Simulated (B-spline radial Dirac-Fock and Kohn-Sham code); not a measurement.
# Energy-loss ionisation edge N7 of Sg

System: the Sg atom, configuration [Rn] 5f14 6d4 7s2 (predicted ground configuration). Method: the first Born approximation with generalised oscillator strengths from a Dirac-Hartree-Slater potential (longitudinal and transverse terms; continuum final states only, so no white lines or fine structure). Computed with a radial atomic solver. The edge is taken at 771.0 eV (orbital energy of the model).

The run's input, task.json:

```json
{"items": [{
  "Z": 106,
  "q": 0,
  "cfg": [[1, 0, 2], [2, 0, 2], [2, 1, 6], [3, 0, 2], [3, 1, 6], [3, 2, 10], [4, 0, 2], [4, 1, 6], [4, 2, 10], [4, 3, 14], [5, 0, 2], [5, 1, 6], [5, 2, 10], [5, 3, 14], [6, 0, 2], [6, 1, 6], [6, 2, 4], [7, 0, 2]],
  "A": 269,
  "rrms": 5.9666,
  "do": "eels",
  "beams": [[60, 20], [60, 100], [80, 50], [100, 5], [100, 100], [120, 5], [120, 10], [200, 5], [200, 10], [200, 20], [300, 5], [300, 10], [300, 50], [300, 100]]
}]}
```

Command: `python xray2_run.py task.json out`

Partial cross sections σ(β, Δ) in barn, integrated over a window Δ above the edge and up to the collection semi-angle β, for parallel illumination:

| E₀ (kV) | β (mrad) | Δ = 25 eV | Δ = 50 eV | Δ = 100 eV | Δ = 200 eV | Δ = 300 eV |
| --- | --- | --- | --- | --- | --- | --- |
| 60 | 20 | 37.6 | 102 | 989 | 5640 | 9180 |
| 60 | 100 | 106 | 304 | 2060 | 11100 | 18600 |
| 80 | 50 | 67.9 | 190 | 1510 | 8510 | 14200 |
| 100 | 5 | 9.25 | 24.6 | 251 | 1390 | 2210 |
| 100 | 100 | 80.2 | 230 | 1550 | 8370 | 14000 |
| 120 | 5 | 10.1 | 27.0 | 277 | 1550 | 2470 |
| 120 | 10 | 20.7 | 56.0 | 571 | 3280 | 5340 |
| 200 | 5 | 12.4 | 33.2 | 346 | 1980 | 3210 |
| 200 | 10 | 21.3 | 57.8 | 588 | 3420 | 5630 |
| 200 | 20 | ? | ? | ? | ? | ? |
| 300 | 5 | 14.0 | 37.7 | 396 | 2300 | 3760 |
| 300 | 10 | 21.8 | 59.5 | 597 | 3490 | 5790 |
| 300 | 50 | 44.5 | 127 | 922 | 5090 | 8560 |
| 300 | 100 | 47.5 | 135 | 941 | 5150 | 8650 |

Q: Give the row for 200 kV and 20 mrad.

A: 32.6 b for 25 eV, 89.8 b for 50 eV, 827 b for 100 eV, 4790 b for 200 eV, 7970 b for 300 eV.
